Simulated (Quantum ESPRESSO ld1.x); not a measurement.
Species: Lr II. Configuration: [Rn] 5f14 7s1 7p1 (not the ground configuration). All-electron calculation, Dirac Kohn-Sham, PW91, spin-unpolarised, spherical densities, point nucleus; open shells fill j = l - 1/2 first. Program: ld1.x of Quantum ESPRESSO 7.5.

Radial electron density D(r) = 4 pi r^2 rho(r):

| r (bohr) | D(r) (e/bohr) |
|---|---|
| 0.002073 | 94.07 |
| 0.002433 | 107.8 |
| 0.002878 | 122.6 |
| 0.003377 | 136.5 |
| 0.003963 | 149.3 |
| 0.004651 | 160.2 |
| 0.005458 | 168.2 |
| 0.006405 | 172.4 |
| 0.007516 | 172.2 |
| 0.008891 | 167.8 |
| 0.01043 | 160.7 |
| 0.01224 | 153.1 |
| 0.01437 | 148.3 |
| 0.01686 | 149.2 |
| 0.01979 | 157.6 |
| 0.02322 | 172.7 |
| 0.02747 | 190.7 |
| 0.03223 | 202.8 |
| 0.03783 | 203.8 |
| 0.04439 | 192.8 |
| 0.05209 | 176.8 |
| 0.06113 | 167.6 |
| 0.07174 | 174.1 |
| 0.08486 | 193.0 |
| 0.09959 | 204.4 |
| 0.1169 | 193.5 |
| 0.1371 | 164.0 |
| 0.1609 | 139.0 |
| 0.1889 | 137.7 |
| 0.2216 | 151.4 |
| 0.2622 | 151.4 |
| 0.3077 | 124.0 |
| 0.3611 | 86.43 |
| 0.4237 | 62.52 |
| 0.4972 | 56.96 |
| 0.5835 | 56.74 |
| 0.6847 | 51.20 |
| 0.81 | 40.35 |
| 0.9505 | 30.16 |
| 1.115 | 22.06 |
| 1.309 | 15.47 |
| 1.536 | 9.978 |
| 1.803 | 5.801 |
| 2.115 | 3.139 |
| 2.502 | 1.702 |
| 2.937 | 1.093 |
| 3.446 | 0.7726 |
| 4.044 | 0.5189 |
| 4.746 | 0.2965 |
| 5.569 | 0.1385 |
| 6.536 | 0.05301 |
| 7.731 | 0.01498 |
| 9.073 | 0.003014 |
| 10.65 | 0.0004023 |

D(r) has 5 maxima, at r = 0.00688, 0.0355, 0.100, 0.242, 0.547 bohr, and minima at 0.0153, 0.0621, 0.176, 0.501 bohr, inside which lie 2.16, 10.70, 30.37, 64.11 electrons.

Time and hardware: the run behind this took 1.3 s (wall time) on one thread (processor not recorded).
